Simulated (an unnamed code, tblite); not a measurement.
Removing and adding an electron: GaMe2Br (C2H6BrGa). Charge 0, multiplicity 1. Geometry: r2SCAN-D4/def2-SVP. The unnamed code, gas phase; energy differences of separate SCF runs; the oxidised species was run as a doublet alone; the reduced species was run as a doublet alone.

Cartesian coordinates in Å:
```
Ga -0.1200 0.1738 0.4993
C 1.6578 0.6668 -0.1500
H 1.5649 1.3333 -1.0235
H 2.2068 -0.2298 -0.4812
H 2.2433 1.1806 0.6251
C -1.5296 -0.8507 -0.3890
H -1.1975 -1.8926 -0.5317
H -1.7371 -0.4348 -1.3882
H -2.4576 -0.8558 0.1995
Br -0.6311 0.9093 2.6398
```

The xTB rows come from tblite. HOMO above LUMO, or a gap near zero within one spin, warns that the state may not be the lowest or that an electron is smeared out.

```
              level  −HOMO (eV)  vertical IE (eV)  −LUMO (eV)  vertical EA (eV)  HOMO–LUMO gap (eV)  IE − EA (eV)                                                                   remarks
           GFN2-xTB       11.11             13.90        6.45              3.74                4.66         10.16                                                                         –
  PBE-D4/def2-TZVPD        6.40                 –        1.79             -0.33                4.61             –  HOMO above zero (-1 doublet), gap within one spin near zero (-1 doublet)
r2SCAN-D4/def2-TZVP        6.67              9.39        1.52                 –                5.15             –                                                                         –
 PBE0-D4/def2-TZVPD        7.62                 –        0.99             -0.46                6.63             –                                              HOMO above zero (-1 doublet)
```

Task: Estimate the rows for GFN1-xTB, PBE-D4/def2-TZVP, r2SCAN-D4/def2-TZVPD, PBE0-D4/def2-TZVP.

Result: 
```tsv
level	−HOMO (eV)	vertical IE (eV)	−LUMO (eV)	vertical EA (eV)	HOMO–LUMO gap (eV)	IE − EA (eV)	remarks
GFN1-xTB	10.91	13.82	5.27	2.49	5.64	11.33	–
PBE-D4/def2-TZVP	6.37	9.22	1.77	–	4.60	–	–
r2SCAN-D4/def2-TZVPD	6.68	–	1.53	-0.44	5.15	–	HOMO above zero (-1 doublet)
PBE0-D4/def2-TZVP	7.60	9.57	0.98	–	6.63	–	–
```

   A HOMO above zero means that the electron is unbound at that level or that self-interaction error raises the level; the energy of removing that electron tells which. Raw xTB energy differences between charge states are shifted by several eV; the methods need an empirical correction for them. A negative affinity means that the extra electron isn't bound; its size then hangs on the basis.

Wall time of the runs with 10 atoms in the input: PBE-D4/def2-TZVP single point in the unnamed code (2 runs), 1.4 to 2.8 s each on 4 threads; PBE0-D4/def2-TZVP single point in the unnamed code (2 runs), 2.4 to 4.6 s each on 4 threads; r2SCAN-D4/def2-TZVP single point in the unnamed code (2 runs), 3.2 to 7 s each on 4 threads; PBE-D4/def2-TZVPD single point in the unnamed code (2 runs), 2.2 to 11 s each on 4 threads; PBE0-D4/def2-TZVPD single point in the unnamed code (2 runs), 3.5 to 28 s each on 4 threads; r2SCAN-D4/def2-TZVPD single point in the unnamed code (2 runs), 4.5 to 34 s each on 4 threads. They ran on Arm Neoverse V2. The hosts were shared, so the times are rough. The unnamed code was a development build.
